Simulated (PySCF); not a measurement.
# At²⁺ (astatine, charge +2) across methods

[Xe] 4f14 5d10 6s1 6p4, high-spin 4P determinant (an excited configuration). All numbers are calculated (PySCF 2.14, scalar relativity through the core potential, in aug-cc-pVTZ-PP with one added diffuse shell each of d, f type with ECP60MDF (6s5p5d3f, 67 functions)).

```json
{"method": "PBE", "E (hartree)": "-260.9542", "mean ε 6s α (eV)": "-39.072", "mean ε 6p α (eV)": "-24.824", "mean ε 6p β (eV)": "-22.685", "Σ⟨r²⟩ (bohr²)": "49.36", "⟨S²⟩": "3.753"}
{"method": "M06-2X", "E (hartree)": "-260.8456", "mean ε 6s α (eV)": "-44.478", "mean ε 6p α (eV)": "-27.785", "mean ε 6p β (eV)": "-24.006", "Σ⟨r²⟩ (bohr²)": "49.26", "⟨S²⟩": "3.761"}
{"method": "UHF", "E (hartree)": "-259.91659", "mean ε 6s α (eV)": "-47.327", "mean ε 6p α (eV)": "-29.553", "mean ε 6p β (eV)": "-24.633", "Σ⟨r²⟩ (bohr²)": "49.94", "⟨S²⟩": "3.761"}
{"method": "r2SCAN", "E (hartree)": "-261.0585", "mean ε 6s α (eV)": "-40.067", "mean ε 6p α (eV)": "-25.366", "mean ε 6p β (eV)": "-22.692", "Σ⟨r²⟩ (bohr²)": "49.30", "⟨S²⟩": "3.757"}
{"method": "r2SCAN0", "E (hartree)": "-261.0072", "mean ε 6s α (eV)": "-42.147", "mean ε 6p α (eV)": "-26.601", "mean ε 6p β (eV)": "-23.491", "Σ⟨r²⟩ (bohr²)": "49.34", "⟨S²⟩": "3.757"}
{"method": "BHandHLYP", "E (hartree)": "-260.8422", "mean ε 6s α (eV)": "-43.371", "mean ε 6p α (eV)": "-27.270", "mean ε 6p β (eV)": "-24.254", "Σ⟨r²⟩ (bohr²)": "49.53", "⟨S²⟩": "3.754"}
{"method": "LDA", "E (hartree)": "-260.5884", "mean ε 6s α (eV)": "-39.299", "mean ε 6p α (eV)": "-24.935", "mean ε 6p β (eV)": "-22.950", "Σ⟨r²⟩ (bohr²)": "49.38", "⟨S²⟩": "3.752"}
{"method": "TPSSh", "E (hartree)": "-260.8631", "mean ε 6s α (eV)": "-40.117", "mean ε 6p α (eV)": "-25.453", "mean ε 6p β (eV)": "-22.974", "Σ⟨r²⟩ (bohr²)": "49.38", "⟨S²⟩": "3.754"}
{"method": "PBE0", "E (hartree)": "-260.9449", "mean ε 6s α (eV)": "-41.400", "mean ε 6p α (eV)": "-26.208", "mean ε 6p β (eV)": "-23.492", "Σ⟨r²⟩ (bohr²)": "49.36", "⟨S²⟩": "3.754"}
```

Energies and moments cover only the electrons outside the core potential. Spin-orbit coupling is strong in this species (close to jj coupling), so the high-spin LS determinant is a model state, not a physical level.
